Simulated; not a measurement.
Reaction (formal exchange of groups at the In–F bond): `C[O][In]([F])[F]` + CH₄ → `C[O][In]([CH3])[F]` + H–F

Gas-phase electronic energies from the program, PBE0-D4/def2-TZVP geometries. CCSD(T)/CBS is the MP2 limit (def2-TZVPP, def2-QZVPP) plus CCSD(T) − MP2 in def2-TZVPP, frozen cores. This one scheme is used for every species. DFT in def2-TZVPP. def2 core potentials past Kr. For In outer-core shells are correlated without core-valence functions, which leaves a few kJ/mol of doubt a bond. One conformer a species, not always the lowest.

```csv
level,ΔE (kJ/mol)
BLYP-D4,53.5
B97M-V,61.5
ωB97M-V,43.6
PBE-QIDH,37.8
BLYP,58.7
LC-ωPBE,50.9
HF/def2-TZVPP,63.9
HF/def2-QZVPP,66.4
```

Problem. What does CCSD(T)/CBS give? (An estimate is asked.)

Solution. Computed: +37.7 kJ/mol. The listed levels differ from it by 15.8, 23.8, 5.9, 0.1, 21.0, 13.2, 26.2, 28.7 kJ/mol.

Largest T1 diagnostic among the species: 0.017.

From PBE to PBE0 (25 % exact exchange), in def2-TZVPP and without D4, ΔE moves by −5.3 kJ/mol. Leaving LDA and LC-ωPBE aside and taking each functional with its dispersion term where it has one, the values spread over 23.6 kJ/mol, from PBE-QIDH to B97M-V. LDA lies −20.5 kJ/mol from PBE without D4. At CCSD(T), def2-SVP lies +24.4 kJ/mol from the extrapolated value and def2-TZVPP −0.9 kJ/mol.

CCSD(T)/CBS has its own doubt, a few kJ/mol and more with outer-core shells, so smaller differences from it don't rank the levels.

Wall-clock times of runs on species here (2 to 11 atoms): BLYP-D4/def2-TZVPP single point (4 runs), 0.15 to 3 s each on 2 to 4 threads; LC-wPBE/def2-TZVPP single point (2 runs), 2.4 to 3.4 s each on 4 threads; MP2/def2-QZVPP single point (2 runs), 23 to 24 s each on 4 threads; CCSD(T)/def2-TZVPP single point (4 runs), 0.25 s to 5.6 min each on 2 to 4 threads. The processor was Arm Neoverse V2 (where recorded). Some hosts were shared, and the program was a development build.
